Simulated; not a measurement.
Reactions of AlH₆OPSi (`[OH][AlH][SiH2]P`).

Calculated with an electronic-structure code (gas phase, PBE0-D4/def2-TZVP geometries, no zero-point term in ΔE). CCSD(T)/CBS adds triple-zeta CCSD(T) − MP2 to the extrapolated MP2 energy (def2 sets, frozen cores). This one scheme is used for every species. Functionals use def2-TZVPP. B3LYP here is the variant with VWN-RPA as its local correlation; programs differ in this. For Ga outer-core shells are correlated without core-valence functions, which leaves a few kJ/mol of doubt a bond. Scalar relativity is left out up to krypton. One conformer a species, not always the lowest.

| reaction | CCSD(T)/CBS(def2) (kJ/mol) |
| --- | --- |
| `[OH][AlH][SiH2]P` + `CC[SiH3]` → `[AlH2][SiH2]P` + `CC[SiH2]O` | ? |
| `[OH][AlH][SiH2]P` + HCl → `[OH][AlH][Cl]` + `[SiH3]P` | -162 |
| `[OH][AlH][SiH2]P` + `C[SiH2][GaH2]` → `P[SiH2][GaH2]` + `C[SiH2][AlH][OH]` | ? |
| `[OH][AlH][SiH2]P` + `CO[SiH3]` → `[OH][AlH][CH2]O[SiH3]` + `[SiH3]P` | 25 |
| `[OH][AlH][SiH2]P` + `COCF` → `CO[SiH2]P` + `[OH][AlH][CH2]F` | -89 |
| `[OH][AlH][SiH2]P` + `CSC` → `C[SiH2][AlH][OH]` + `CSP` | -23 |
| `[OH][AlH][SiH2]P` + `C[O][Zn][F]` → `[OH][AlH][Zn][F]` + `CO[SiH2]P` | -111 |

Problem. Fill in the missing values. (An estimate is asked.)

Solution. The program gave: `[OH][AlH][SiH2]P` + `CC[SiH3]` → `[AlH2][SiH2]P` + `CC[SiH2]O`: +56.3 kJ/mol; `[OH][AlH][SiH2]P` + `C[SiH2][GaH2]` → `P[SiH2][GaH2]` + `C[SiH2][AlH][OH]`: +1.8 kJ/mol.

Largest T1 diagnostic: 0.017, for `C[O][Zn][F]`.

Wall-clock times of runs on species here (2 to 12 atoms): PBE0-D4/def2-TZVPP single point (19 runs), 0.2 to 9.6 s each; PBE0-D4/def2-TZVP vibrational analysis (16 runs), 1.5 s to 3.2 min each. They ran on 2 to 4 threads of various AMD EPYC, Arm Neoverse and Intel Xeon processors (where recorded). Some hosts were shared, so the times are rough. The program was a development build.
